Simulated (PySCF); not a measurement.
# Shifts of the heteroatoms

Cartesian coordinates in Å; atom numbers follow the order of the lines, from 1:
```xyz
18

C     3.3613   -0.3143   -0.3630
C     1.8951   -0.5620   -0.3151
C     1.0018    0.3642    0.0383
C    -0.4334    0.1939    0.1048
C    -1.1680   -0.9159   -0.1397
F    -0.6162   -2.0930   -0.5030
Si   -3.0267   -0.6506    0.0896
C    -2.6288    1.1295    0.5361
C    -1.3076    1.3227    0.4807
Cl   -0.5947    2.8545    0.8294
H     3.8796   -1.0018    0.3061
H     3.6026    0.7066   -0.0765
H     3.7362   -0.4975   -1.3703
H     1.5877   -1.5590   -0.5932
H     1.3584    1.3507    0.3060
H    -3.7746   -0.8039   -1.1556
H    -3.5722   -1.4371    1.1929
H    -3.3093    1.9193    0.8009
```

[PySCF: NMR shieldings at PBE0/pcSseg-1/GIAO; GFN2-xTB geometry; one computed conformer; equivalent nuclei averaged; no solvent model; relativity neglected]

(1) Predict the ¹⁹F NMR data.

(2) Predict the ²⁹Si NMR data.

## Answers

(1) 
```
atoms       environment  σ (ppm)  δ (ppm)
   F6  vinylic fluorine    293.0   -118.4
```

Shieldings were converted by a linear fit to measured shifts: ¹⁹F (scatter 6.0 ppm rms, 7.0 ppm with the 5 outliers that the fit left out vs CFCl3, solution or neat liquid, with a term for F on sp3 carbon). A few per cent of atoms miss by over 2 rms, more outside the fitted compound classes.

On a 400 MHz spectrometer ¹⁹F resonates near 376.4 MHz, so 1 ppm is 376.4 Hz.

(2) 
| atoms | environment | σ (ppm) | δ (ppm) |
| --- | --- | --- | --- |
| Si7 | silicon bonded to 2 C, 2 H, in a 5-membered ring | 411.6 | -58.4 |

Shieldings were converted by a linear fit to measured shifts: ²⁹Si: δ = 279.94 − 0.822σ (rms 8.9 ppm, 72 shifts, 25.8 ppm with the 6 outliers that the fit left out vs TMS, solution or neat liquid). A few per cent of atoms miss by over 2 rms, more outside the fitted compound classes.

On a 300 MHz spectrometer ²⁹Si resonates near 59.6 MHz, so 1 ppm is 59.6 Hz.

Cost: the PBE0/pcSseg-1 NMR shielding run behind this (18 atoms in its input) took 2 min of wall time on one thread of Arm Neoverse N1, with a peak memory of 1.1 GiB. The host was shared with other jobs, which can slow a run.
